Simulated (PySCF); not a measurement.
**[Tm(OCH3)2]+: from a saddle point downhill**

PySCF 2.14.0, RKS PBE0, Tm lcecp-1-SVP with ECP58, O def2-SVP, C def2-SVP, H def2-SVP; non-relativistic Hamiltonian with scalar-relativistic core potentials where named; density fitting; no spin-orbit coupling. Relaxed within the symmetry of its start, the geometry (C2v) is

```xyz
11

Tm    0.0000    0.0000   -0.4186
O     1.6111    0.0000    0.6364
C     2.6113    0.0000    1.6223
H     3.6056    0.0000    1.1495
H     2.5232    0.8939    2.2588
H     2.5232   -0.8939    2.2588
O    -1.6111    0.0000    0.6364
C    -2.6113    0.0000    1.6223
H    -3.6056    0.0000    1.1495
H    -2.5232   -0.8939    2.2588
H    -2.5232    0.8939    2.2588
```

and its lowest harmonic modes are -50, -50, 57, 172, 189, 226 cm⁻¹ (negative: unstable). It was moved along the lowest mode and relaxed again, within the group C2 that the move left.

Task: Where does it end, and how much lower?

Result: In C2, 0.000 eV lower, after 3 steps:
```xyz
11

Tm    0.0000    0.0000   -0.4190
O     1.6111    0.0075    0.6363
C     2.6111    0.0091    1.6222
H     3.5861   -0.2305    1.1704
H     2.6780    1.0002    2.0972
H     2.3883   -0.7379    2.3998
O    -1.6111   -0.0075    0.6363
C    -2.6111   -0.0091    1.6222
H    -3.5861    0.2305    1.1704
H    -2.6780   -1.0002    2.0972
H    -2.3883    0.7379    2.3998
```

Task: How do the contacts change?

Result: 
```json
{"contact": "Tm1–O2 (OCH3)", "saddle (Å)": "1.926", "end (Å)": "1.926"}
{"contact": "Tm1–O7 (OCH3)", "saddle (Å)": "1.926", "end (Å)": "1.926"}
```


Task: Is the end a minimum?

Result: Probably not: 2 of the modes stay unstable (below −25 cm⁻¹), though so soft as to be near the noise; lowest modes -39, -38, 58, 173, 190, 228 cm⁻¹.

An lcecp potential fixes the number of 4f electrons, so in runs with it no electron can move into or out of that shell.

State: singlet in the valence, with the 4f electrons in the core potential.

Cost: 4 timed runs behind this (inputs of 11 atoms) took 19 s to 2.7 min of wall time each, on 2 threads of Intel Xeon Platinum 8488C (Sapphire Rapids). The hosts were shared, so the times are rough.
